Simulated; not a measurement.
Reactions of H6NSbSi, SMILES `[SiH3][NH][SbH2]`.

Calculated with an electronic-structure code (gas phase, PBE0-D4/def2-TZVP geometries, no zero-point term in ΔE). CBS: MP2 limit from def2 TZ/QZ plus the TZ coupled-cluster correction, frozen cores. This one scheme is used for every species. Elements past krypton have def2 core potentials. For As, Sb outer-core shells are correlated without core-valence functions, which leaves a few kJ/mol of doubt a bond. Scalar relativity is left out up to krypton. Each species was taken in one conformer, which may not be the lowest.

```
                                                                             reaction  CCSD(T)/CBS(def2) (kJ/mol)
                     `[SiH3][NH][SbH2]` + `CC(C)=N` → `CC(C)=N[SiH3]` + `[NH2][SbH2]`                          32
                       `[SiH3][NH][SbH2]` + `CC(C)S` → `CC(C)S[SiH3]` + `[NH2][SbH2]`                           ?
                 `[SiH3][NH][SbH2]` + `N[SiH](O)F` → `N[SiH](F)[O][SbH2]` + `N[SiH3]`                         -20
                      `[SiH3][NH][SbH2]` + `O[AsH2]` → `O[AsH][SiH3]` + `[NH2][SbH2]`                           ?
                     `[SiH3][NH][SbH2]` + `OB(S)Cl` → `[SiH3]OB(S)Cl` + `[NH2][SbH2]`                         -26
                       `[SiH3][NH][SbH2]` + `CC[SiH3]` → `CC[SiH2][SbH2]` + `N[SiH3]`                         -47
                       `[SiH3][NH][SbH2]` + `C1NCS1` → `[SiH3]N1CSC1` + `[NH2][SbH2]`                          14
                                `[SiH3][NH][SbH2]` + CH₃SH → `C[S][SbH2]` + `N[SiH3]`                         -52
                     `[SiH3][NH][SbH2]` + dimethylamine → `C[N](C)[SbH2]` + `N[SiH3]`                           ?
`[SiH3][NH][SbH2]` + `[CH3][Al]([F])[SH]` → `[CH3][Al]([F])[S][SiH3]` + `[NH2][SbH2]`                          -3
```

Task: Fill in the missing values. (Estimate.)

Result: Computed: `[SiH3][NH][SbH2]` + `CC(C)S` → `CC(C)S[SiH3]` + `[NH2][SbH2]`: +2.4 kJ/mol; `[SiH3][NH][SbH2]` + `O[AsH2]` → `O[AsH][SiH3]` + `[NH2][SbH2]`: +35.1 kJ/mol; `[SiH3][NH][SbH2]` + dimethylamine → `C[N](C)[SbH2]` + `N[SiH3]`: +19.0 kJ/mol.

Largest T1 diagnostic: 0.013, for `N[SiH](F)[O][SbH2]`.

Wall-clock times of runs on species here (5 to 15 atoms): PBE0-D4/def2-TZVP relaxation (23 runs), 2.7 to 77 s each on 2 to 4 threads, plus one NVIDIA H100 GPU for one of the runs; PBE0-D4/def2-TZVP vibrational analysis (18 runs), 7.5 s to 4.8 min each on 2 to 4 threads. They ran on various AMD EPYC, Arm Neoverse and Intel Xeon processors (where recorded). Some hosts and some GPUs were shared, so the times are rough. The program was a development build.
